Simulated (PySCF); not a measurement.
**C₆ coefficients of unlike pairs at UHF**

Calculated with PySCF 2.14 from the dipole response of each species, C₆(A,B) = (3/π) ∫ α_A(iu) α_B(iu) du, in atomic units, from isotropic polarisabilities. For ions this is the dispersion term alone; charge-induced terms of lower order in 1/R come first.

```
species                configuration                                        basis      relativity  α (bohr³)  C₆ (like pair)
      S            [Ne] 3s2 3p4 (3P)                       def2-TZVPPD (6s6p4d1f)            none      19.09           129.8
    At⁺  [Xe] 4f14 5d10 6s2 6p4 (3P)             aug-cc-pwCVTZ-DK3 (11s10p8d5f1g)   spin-free X2C      23.57           236.1
   Bi³⁺      [Xe] 4f14 5d10 6s2 (1S)  aug-cc-pV5Z-PP with ECP60MDF (8s8p6d4f3g2h)  core potential      11.07           65.99
     Al            [Ne] 3s2 3p1 (2P)                     dyall-acv3z (19s12p6d4f)   spin-free X2C      61.27           554.2
```

Problem. Estimate C₆ for Al with S.

Solution. The integral gives 246.6. The combination rule 2 C_A C_B / (C_A α_B/α_A + C_B α_A/α_B) gives 244.1 and the geometric mean 268.2.

No spin-orbit coupling is included, so At⁺, close to jj coupling, stand for model states.

The other pairs:

| pair | C₆ |
| --- | --- |
| Bi³⁺, At⁺ | 123.6 |
| At⁺, S | 173.8 |
| Al, At⁺ | 319.1 |
| Bi³⁺, S | 89.43 |
| Al, Bi³⁺ | 157.6 |
